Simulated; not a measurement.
Results of a calculation; reference values are marked as such.
Exchange energies: the exact (Fock) value of the Kohn-Sham orbitals and density-functional approximations, as 100 (|E| - |E exact|)/|E exact|, negative where the magnitude is too small. Species: Gd3+ [Xe] 4f7; Ba [Xe] 6s2; Cl2+ [Ne] 3s2 3p3; Lu+ [Xe] 4f14 6s2; Rn [Rn]. Level of theory: non-relativistic Kohn-Sham, r2SCAN, spin-polarised, spherical densities, point nucleus; meta-GGA in the generalised Kohn-Sham scheme (a radial shooting solver on a logarithmic mesh with Libxc functionals). Every spin shell is full or empty, so the densities are truly spherical. Functionals are evaluated on that one density, not self-consistently.

functional,Gd3+,Ba,Cl2+,Lu+,Rn
exact (hartree),-235.840,-189.075,-26.9150,-282.343,-387.410
LDA,-4.23,-4.66,-7.91,-3.83,-3.73
B88,+0.14,+0.01,-0.05,+0.29,+0.01
PBEsol,-1.94,-2.20,-3.50,-1.68,-1.80
PW86,-0.20,-0.24,+0.43,-0.11,-0.46
OPTX,+1.66,+1.32,+0.05,+1.96,+1.92
AM05,-3.97,-4.37,-6.92,-3.60,-3.55
SOGGA,-1.95,-2.21,-3.54,-1.69,-1.80
B86b,+0.09,-0.02,+0.03,+0.23,-0.06
G96,+0.50,+0.34,+0.05,+0.67,+0.42
r2SCAN,-0.07,-0.14,0.00,0.00,-0.22
MS2,-0.55,-0.62,+0.07,-0.45,-0.71
Tao-Mo,-0.74,-0.83,-0.19,-0.63,-0.88
MVS,+0.14,+0.05,-0.22,+0.22,+0.05

Cost: 5 timed runs behind this needed 0.11 to 0.28 s of wall time each (median 0.23 s), on one thread (processor not recorded).
